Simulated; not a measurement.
Starting geometry of a relaxation: HfBr3 (intended: SMILES [Br][Hf]([Br])[Br]), all coordinates scaled by 0.88.

```xyz
4

Hf    -0.0394     0.0292     0.0587
Br    -1.6667    -1.3534    -0.2371
Br    -0.0213     1.9439    -0.9300
Br     1.7274    -0.6196     1.1084
```
Charge 0, spin multiplicity 2.

Task: Describe the outcome of relaxing it with PBE0/def2-TZVP with def2 ECPs, unrestricted as run.

Result: After 5 energy evaluations the energy has fallen by 81.3 kcal/mol and the intended bonds are there. The end point (D3h): minimum.

Final geometry:
```xyz
4

Hf    -0.0006     0.0005     0.0010
Br    -1.9285    -1.5328    -0.2550
Br    -0.0521     2.2417    -1.0515
Br     1.9812    -0.7094     1.3056
```

At the end point <S²> = 0.75. Spin–orbit coupling is left out, which matters for heavy atoms. The multiplicity was held at 2; other spin states were not compared, and one may lie lower. Bonds are judged by distance (1.2 times the sum of covalent radii, 1.32 for bridging hydrogen, 1.5 where pieces are held stiffly; atoms across a flat four-ring of two O, N, S or halogen bridges, and doubly bridged s-block atoms, are not joined).
